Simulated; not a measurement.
One change: `[F][Zn][CH2]S` becomes `C[CH2][Zn][F]`.

PBE0-D4/def2-TZVP geometries, multiplicity 1. Each molecule was computed in one conformer, which needn't be the lowest.

Scalar relativity is left out up to krypton.

```
                                        property  `[F][Zn][CH2]S`
               HOMO energy (PBE/def2-TZVPP) / eV            -5.67
size of the dipole moment (B3LYP/def2-TZVPP) / D             2.30
             LUMO energy (B3LYP/def2-TZVPP) / eV            -1.33
  zero-point energy (PBE0-D4/def2-TZVP) / kJ/mol            100.0
            HOMO–LUMO gap (PBE0/def2-TZVPP) / eV             5.81
           LUMO energy (ωB97M-V/def2-TZVPP) / eV             0.58
```

Give the same properties after the change, and the shifts. (Best estimate.)

The program gave:
```
                                        property  `C[CH2][Zn][F]`  shift
               HOMO energy (PBE/def2-TZVPP) / eV            -6.95  -1.28
size of the dipole moment (B3LYP/def2-TZVPP) / D             3.05   0.75
             LUMO energy (B3LYP/def2-TZVPP) / eV            -0.82   0.51
  zero-point energy (PBE0-D4/def2-TZVP) / kJ/mol            175.1   75.1
            HOMO–LUMO gap (PBE0/def2-TZVPP) / eV             7.57   1.76
           LUMO energy (ωB97M-V/def2-TZVPP) / eV             1.02   0.44
```

With PBE0 the HOMO falls by 1.24 eV and the LUMO rises by 0.52 eV, so the gap widens by about 1.76 eV. PBE moves the HOMO by -1.28 eV and ωB97M-V by -1.30 eV. The zero-point energy changes by 75.1 kJ/mol with +6 modes. Dipoles are sizes alone; their direction can turn.

B3LYP here is the variant with VWN-RPA as its local correlation; programs differ in this.

Positive LUMOs are unbound, so they and the gaps depend on the basis.

Wall-clock times of runs on species here (7 to 9 atoms): PBE0-D4/def2-TZVPP single point (2 runs), 2.7 to 2.8 s each; B97M-V/def2-TZVPP single point (2 runs), 8 to 8.5 s each; wB97M-V/def2-TZVPP single point (2 runs), 9.5 to 10 s each; PBE0-D4/def2-TZVP relaxation (2 runs), 16 to 19 s each; PBE0-D4/def2-TZVP vibrational analysis (2 runs), 78 to 99 s each. They ran on 4 threads of Arm Neoverse V1 (where recorded). Some hosts were shared with other jobs. The program was a development build.
